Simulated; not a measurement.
Worked example: the barrier

An elementary step of C$_{2}$H$_{11}$AlOSi, singlet (C₂H₇AlO ([CH3][Al]([CH3])[OH]) + SiH₄ → C₂H₉AlSi ([CH3][Al]([CH3])[SiH3]) + H₂O (still joined by a long Al–O bond); bonds formed: Al1–Si6, O2–H5; bonds broken: H5–Si6; bonds weakened to dative contacts: Al1–O2). “Start” is the structure reached by relaxing down from the saddle towards the reactants; PBE0-D4/def2-TZVP structures. The saddle:

```
atom    x (Å)    y (Å)    z (Å)
 Al1  -0.1609   0.0179   0.5267
  O2   1.3502   0.9283   1.1317
  C3  -1.6960   1.1994   0.2847
  C4  -0.2160  -1.8244   1.1510
  H5   1.4752   0.6761  -0.0704
 Si6   1.1666  -0.0354  -1.8143
  H7   1.2914   1.8800   1.2635
  H8  -2.4890   0.7119  -0.2899
  H9  -1.4423   2.1284  -0.2340
 H10  -2.1295   1.4740   1.2535
 H11  -0.5802  -1.8667   2.1837
 H12  -0.8903  -2.4381   0.5467
 H13   0.7702  -2.2956   1.1338
 H14   1.3321   1.1506  -2.7036
 H15   2.2931  -0.9760  -2.0711
 H16  -0.0747  -0.7303  -2.2920
```

Computed with an electronic-structure code (basis: def2-TZVPP and def2-QZVPP); correlated methods freeze the cores.

Energies in eV:

| quantity | saddle | start |
| --- | --- | --- |
| Hartree–Fock, triple zeta (X = 3) | -18719.09617 | -18721.31679 |
| Hartree–Fock, quadruple zeta (X = 4) | -18719.74826 | -18721.98037 |
| MP2 correlation, X = 3 | -23.32473 | -22.71243 |
| MP2 correlation, X = 4 | -24.92804 | -24.30341 |
| CCSD(T) correlation, X = 3 | -25.93826 | -25.32091 |

(1) Work out the barrier at the basis limit: extrapolate Hartree–Fock as E(X) = E∞ + A exp(−7.88 √X) and the MP2 correlation as E(X) = E∞ + B X^−2.97 (the exponents that Neese and Valeev fitted for def2-TZVPP and QZVPP), then add CCSD(T) − MP2 in triple zeta.

No T1 diagnostic of these runs exceeds 0.012.

## Answers

(1) Each step is linear, so take the differences first (saddle − start): Hartree–Fock 2.22062 (X = 3) and 2.23211 (X = 4); MP2 correlation -0.61230 and -0.62463; CCSD(T) correlation -0.61735.
Two points give E∞ = E(4) + w [E(4) − E(3)], with w = 1/(exp(7.88 (2 − √3)) − 1) = 0.1377 for Hartree–Fock and w = 1/((4/3)^2.97 − 1) = 0.7407 for the correlation.
Hartree–Fock: 2.23211 + 0.1377 × 0.01149 = 2.2337 eV.
MP2 correlation: -0.62463 + 0.7407 × (-0.01233) = -0.6338 eV.
CCSD(T) − MP2: -0.61735 − (-0.61230) = -0.0050 eV.
Sum: 2.2337 + (-0.6338) + (-0.0050) = 1.5949 eV, or 36.78 kcal/mol. Plain CCSD(T) in triple zeta gives 1.6033 eV, so the larger basis shifts the result by -0.0084 eV.

Labels in which every atom is bracketed show which atoms are joined, not bond orders.

For scale, one of the runs: CCSD(T)/def2-TZVPP, 331 basis functions, launched by `dft run in.yaml --threads 8 --pin off --events-out ev --progress --plain --max-ram 19148MiB`. Hardware: 8 CPU threads of an Arm Neoverse V2, shared host. Wall time 3.9 min; peak host memory 14 GiB.
